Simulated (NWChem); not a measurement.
C₂H₂BFO₂; SMILES FB1OC=CO1

All runs: NWChem. Pople sets run with spherical d functions. STO-3G and 3-21G are far too small for this property and stand as cheap habits. Structure relaxed at the PBE0/def2-SVP level. B3LYP is NWChem's, with the RPA form of VWN correlation. Field at 589 nm.

| level | isotropic polarisability (bohr³) | anisotropy (bohr³) | relative time |
|---|---|---|---|
| B3LYP/STO-3G | 19.2 | 22.0 | 1 |
| B3LYP/6-31G* | 31.9 | 21.3 | 6 |
| B3LYP/def2-SVP | 32.9 | 19.2 | 6 |
| B3LYP/def2-SVPD | 41.0 | 17.6 | 20 |
| B3LYP/aug-cc-pVDZ | 41.9 | 17.6 | 40 |

The last column is a rough cost ratio, cheapest run = 1.
